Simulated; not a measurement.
Bk6+, configuration [Rn] 5f5 (the NIST ground configuration).

Method: scalar-relativistic Kohn-Sham, PBEsol, spin-polarised, spherical densities, finite nucleus; open shells are filled with parallel spins first (spin-orbit coupling, left out, can overturn this in heavy ions); Fermi nuclear charge, rms radius 5.82 fm (estimated from 0.836 A^(1/3) + 0.57 fm); computed with a radial shooting solver on a logarithmic mesh with Libxc functionals.

Energy parts (Ry):
| part | energy |
|---|---|
| total | -64065.8533 |
| kinetic | 77041.4358 |
| electron-nucleus | -163188.2471 |
| Hartree | 23099.3797 |
| exchange-correlation | -1018.4217 |

Orbitals (lengths in bohr, moments of r in powers of bohr; <r^-3> diverges for s and p1/2; r(max) is where P^2 peaks):
| orbital | occ. | eigenvalue (Ry) | r(max) | <r^4> | <r^-3> | <r^2> |
|---|---|---|---|---|---|---|
| 1s down | 1 | -9709.322 | 0.007363 | 1.472e-07 | - | 0.0002248 |
| 1s up | 1 | -9709.322 | 0.007363 | 1.472e-07 | - | 0.0002248 |
| 2s up | 1 | -1858.488 | 0.04445 | 0.00001962 | - | 0.003334 |
| 2s down | 1 | -1858.485 | 0.04445 | 0.00001962 | - | 0.003334 |
| 2p up | 3 | -1515.852 | 0.03858 | 0.00001888 | 59660 | 0.003070 |
| 2p down | 3 | -1515.849 | 0.03858 | 0.00001888 | 59660 | 0.003070 |
| 3s up | 1 | -481.9641 | 0.1263 | 0.0006898 | - | 0.02137 |
| 3s down | 1 | -481.9083 | 0.1263 | 0.0006897 | - | 0.02137 |
| 3p up | 3 | -388.0036 | 0.1304 | 0.0008574 | 14780 | 0.02341 |
| 3p down | 3 | -387.9449 | 0.1303 | 0.0008573 | 14780 | 0.02341 |
| 3d up | 5 | -312.7959 | 0.1068 | 0.0006669 | 1561 | 0.01959 |
| 3d down | 5 | -312.7492 | 0.1068 | 0.0006667 | 1561 | 0.01958 |
| 4s up | 1 | -131.1895 | 0.2803 | 0.01355 | - | 0.09745 |
| 4s down | 1 | -131.1523 | 0.2803 | 0.01355 | - | 0.09746 |
| 4p up | 3 | -100.5408 | 0.3021 | 0.01933 | 3999 | 0.1154 |
| 4p down | 3 | -100.5083 | 0.3022 | 0.01932 | 3998 | 0.1154 |
| 4d up | 5 | -71.93361 | 0.3047 | 0.02390 | 389.2 | 0.1250 |
| 4d down | 5 | -71.89740 | 0.3047 | 0.02386 | 389.1 | 0.1250 |
| 4f up | 7 | -42.46861 | 0.2617 | 0.02522 | 88.99 | 0.1202 |
| 4f down | 7 | -42.41344 | 0.2618 | 0.02513 | 88.98 | 0.1201 |
| 5s up | 1 | -34.69674 | 0.5741 | 0.2260 | - | 0.4027 |
| 5s down | 1 | -34.52045 | 0.5734 | 0.2242 | - | 0.4011 |
| 5p up | 3 | -24.93628 | 0.6402 | 0.3739 | 1013 | 0.5139 |
| 5p down | 3 | -24.71367 | 0.6390 | 0.3709 | 1021 | 0.5116 |
| 5d up | 5 | -15.23361 | 0.7149 | 0.6995 | 83.38 | 0.6873 |
| 5d down | 5 | -14.97570 | 0.7129 | 0.6978 | 84.06 | 0.6854 |
| 6s up | 1 | -9.68077 | 1.178 | 4.234 | - | 1.746 |
| 6s down | 1 | -9.46230 | 1.183 | 4.374 | - | 1.772 |
| 6p up | 3 | -7.02698 | 1.380 | 8.433 | 207.5 | 2.452 |
| 6p down | 3 | -6.86847 | 1.391 | 8.815 | 199.6 | 2.505 |
| 5f up | 5 | -6.19776 | 0.8627 | 2.658 | 11.47 | 1.250 |
| 5f down | 0 | -5.94143 | 0.8613 | 2.828 | 11.36 | 1.280 |

The highest occupied level is 5f up at -84.325 eV. The spin density at the nucleus is -16.04 e/bohr^3 (1s 0.07, 2s -3.65, 3s -21.70, 4s 18.80, 5s -78.64, 6s 69.08). Summed over all electrons, <r^2> = 39.61 bohr^2, which gives a Langevin (diamagnetic) susceptibility term of -31.4 x 10^-6 cm^3/mol. Spin moment in Bohr magnetons: 5. The electron density at the nucleus is 1.053e+07 e/bohr^3 (large components only). The density falls to 0.001 e/bohr^3 at r = 3.02 bohr.

Run time: the run behind this took 0.34 s (wall time) on one thread (processor not recorded).
